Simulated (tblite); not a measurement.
Compound: C3H12NSi2 (doublet state).
Cartesian coordinates in Å at the GFN2-xTB level; atoms count from 1:
```xyz
18
C3H12NSi2 angstrom
C     -1.355   -1.497   -0.375
C     -1.465   -0.574    0.765
N     -0.619    0.608    0.572
C     -1.081    1.493   -0.467
Si     1.069    0.541    0.958
Si     2.416   -0.532   -0.591
H     -2.042   -1.434   -1.198
H     -0.426   -2.010   -0.542
H     -1.125   -1.048    1.691
H     -2.496   -0.232    0.902
H     -2.147    1.691   -0.332
H     -0.540    2.434   -0.394
H     -0.930    1.090   -1.474
H      1.419    1.960    1.122
H      1.074   -0.094    2.283
H      3.812   -0.090   -0.525
H      1.984   -0.308   -1.978
H      2.443   -1.992   -0.428
```

Calculated harmonic vibrations of the isolated species, GFN2-xTB (tblite), most abundant isotopes, no scaling. Against measured fundamentals such values can be off by several per cent, at times by over 20. Modes of hydrogen on silicon can be 10 to 20 % off. One conformer, not necessarily the lowest. Open shells enter through the occupations alone, without spin polarisation, and single modes of such species can be off by tens of per cent.

Harmonic wavenumbers (cm⁻¹): 36.7, 45.0, 69.6, 100.3, 155.6, 185.0, 225.4, 290.6, 363.9, 370.9, 386.2, 440.5, 461.5, 482.4, 584.4, 639.4, 675.7, 719.7, 773.2, 806.9, 810.0, 815.5, 824.6, 992.4, 1061.0, 1099.1, 1109.9, 1158.7, 1199.1, 1296.4, 1299.9, 1404.3, 1420.4, 1463.2, 1485.8, 1506.6, 2166.3, 2179.8, 2202.1, 2211.3, 2231.3, 2903.1, 2922.1, 2930.7, 2965.0, 3016.4, 3115.1, 3155.7.

A = 3014, B = 1433, C = 1238 MHz; mass 118.051 u (most abundant isotopes); point group C1, symmetry number 1; spin multiplicity 2.

Q: Zero-point energy?

A: ½Σν̃ = 29379 cm⁻¹ = 84.00 kcal/mol.

Q: What is S at 298.15 K and 1 bar for an ideal gas of classical rigid rotors and harmonic oscillators?

A: Translation 40.24, rotation 28.49, vibration 34.83, spin (R ln 2) 1.38: S = 104.9 cal/(mol K).

Q: And Cp and H(298.15 K) − H(0)?

A: Cp = 41.01 cal/(mol K), of which vibrations give 33.06 (their classical limit is 48 R = 95.4); H(298.15 K) − H(0) = 7.58 kcal/mol without the zero-point energy, 5.21 from vibrations.

Q: What must be added to the electronic energy to get the Gibbs energy at 298.15 K and 1 bar?

A: ZPE + [H(298.15 K) − H(0)] − T·S = 84.00 + 7.58 − 31.29 = 60.29 kcal/mol.

Q: How do the functions run with temperature in this model?

A: 
```
 T (K)  S (cal/(mol K))  Cp (cal/(mol K))  H − H(0) (kcal/mol)  G − H(0) (kcal/mol)  ln q(vib)
    50             61.1              14.9                 0.56                -2.49       0.97
   100             73.1              20.4                 1.44                -5.87       2.62
373.15            114.9              47.7                10.91               -31.95      10.91
   500            130.2              57.1                17.58               -47.51      14.47
   750            156.0              70.5                33.63               -83.39      20.99
  1000            177.6              79.4                52.44              -125.18      26.87
```

q(vib) and H(0) count from the zero-point level.

Q: Blend soft modes into free rotors: weight 1/[1 + (100 cm⁻¹/ν̃)⁴] for the oscillator and the rest for a rotor with moment μB/(μ + B), μ = h/(8π²ν), B = 10⁻⁴⁴ kg m². What vibrational entropy results?

A: 30.88 cal/(mol K) in place of 34.83, which changes −T·S at 298.15 K by +1.18 kcal/mol.

Hindered rotation and anharmonicity are outside this model. Other conformers, if any are populated, would add a mixing term that is left out. The structure is chiral; the term R ln 2 for an equal mix with its mirror image is left out.

Time: 1.2 s wall. Hardware: one thread, Intel Xeon at 2.50 GHz (x86_64), shared host. This covers the Hessian and the dipole derivatives.
